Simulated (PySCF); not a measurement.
Output of ΔSCF core-hole calculations on `C/C=C(\C)Br`.

Level of theory: delta-SCF UKS SCAN, pcX-2 on the ionised atom, pcseg-1 elsewhere, spin-free X2C in PySCF. Atoms in this output count from 0. The cycles run on a coarse integration grid; for E(ground) and E(ion) the exchange–correlation energy is redone on a finer one, so they differ from the last cycle, and only they enter the binding energy.

Coordinates (Å, GFN2-xTB):
```
C      1.652308    -0.286878     0.109641
C      0.617632     0.787914     0.072098
C     -0.691124     0.621508    -0.031032
C     -1.486317    -0.632495    -0.136469
Br    -1.801120     2.200146    -0.053145
H      1.225235    -1.282288     0.040614
H      2.218929    -0.212779     1.037557
H      2.351534    -0.148076    -0.714692
H      1.014649     1.792064     0.140670
H     -2.066347    -0.630329    -1.059607
H     -2.188456    -0.699938     0.694911
H     -0.845725    -1.509535    -0.126573
```

```
ground state, core basis on atom 1 (C), 149 functions
  cycle   1  E = -2755.22275615  |g| = 5.99e-02
  cycle   2  E = -2755.22254437  |g| = 3.75e-02
  cycle   3  E = -2755.22252457  |g| = 3.79e-02
  cycle   4  E = -2755.22286750  |g| = 1.01e-02
  cycle   5  E = -2755.22289517  |g| = 3.82e-04
  cycle   6  E = -2755.22289480  |g| = 1.63e-04
  E(ground) = -2755.37501648 Eh
hole in C 1s of atom 1
  cycle   1  E = -2743.96996971  |g| = 1.52e+00
  cycle   2  E = -2742.60869768  |g| = 2.14e+00
  cycle   3  E = -2744.38669459  |g| = 5.23e-01
  cycle   4  E = -2744.43997276  |g| = 4.55e-01
  cycle   5  E = -2744.54874061  |g| = 1.30e-01
  cycle   6  E = -2744.55630995  |g| = 2.97e-02
  cycle   7  E = -2744.55687006  |g| = 1.03e-02
  cycle   8  E = -2744.55697078  |g| = 4.97e-03
  cycle   9  E = -2744.55701733  |g| = 3.22e-03
  cycle  10  E = -2744.55703980  |g| = 1.32e-03
  cycle  11  E = -2744.55704422  |g| = 5.48e-04
  cycle  12  E = -2744.55704509  |g| = 2.26e-04
  E(ion) = -2744.70795055 Eh   <S^2> = 0.7966   hole on atom = 1.000
```

Q: What is the C 1s binding energy of atom 1?

A: (-2744.707951 − (-2755.375016)) Eh × 27.2114 eV/Eh = 290.27 eV, for the alkene CH carbon.

```
ground state, core basis on atom 3 (C), 149 functions
  cycle   1  E = -2755.21979114  |g| = 5.73e-02
  cycle   2  E = -2755.21971010  |g| = 2.42e-02
  cycle   3  E = -2755.21959797  |g| = 3.12e-02
  cycle   4  E = -2755.21984316  |g| = 7.78e-03
  cycle   5  E = -2755.21985719  |g| = 4.46e-04
  E(ground) = -2755.37181549 Eh
hole in C 1s of atom 3
  cycle   1  E = -2743.96570837  |g| = 1.51e+00
  cycle   2  E = -2743.20577702  |g| = 1.85e+00
  cycle   3  E = -2744.40074510  |g| = 4.89e-01
  cycle   4  E = -2744.43329009  |g| = 4.19e-01
  cycle   5  E = -2744.52382031  |g| = 5.32e-02
  cycle   6  E = -2744.52493448  |g| = 1.51e-02
  cycle   7  E = -2744.52506323  |g| = 5.86e-03
  cycle   8  E = -2744.52508544  |g| = 2.64e-03
  cycle   9  E = -2744.52509086  |g| = 1.43e-03
  cycle  10  E = -2744.52509860  |g| = 9.15e-04
  cycle  11  E = -2744.52510071  |g| = 8.03e-04
  cycle  12  E = -2744.52510421  |g| = 5.93e-04
  cycle  13  E = -2744.52510623  |g| = 2.63e-04
  E(ion) = -2744.67568530 Eh   <S^2> = 0.7692   hole on atom = 1.000
```

Q: What is the C 1s binding energy of atom 3?

A: (-2744.675685 − (-2755.371815)) Eh × 27.2114 eV/Eh = 291.06 eV, for the allylic carbon.

The ground state is recomputed for each atom, because the flexible core basis sits on the ionised atom alone; energies of different blocks can't be mixed. Geometry: GFN2-xTB; no solvent, vibrations or thermal averaging.

The run took 66 s on one thread of an x86-64 server (shared host).
Labels such as C1 count atoms from 1, the log's own numbers from 0.
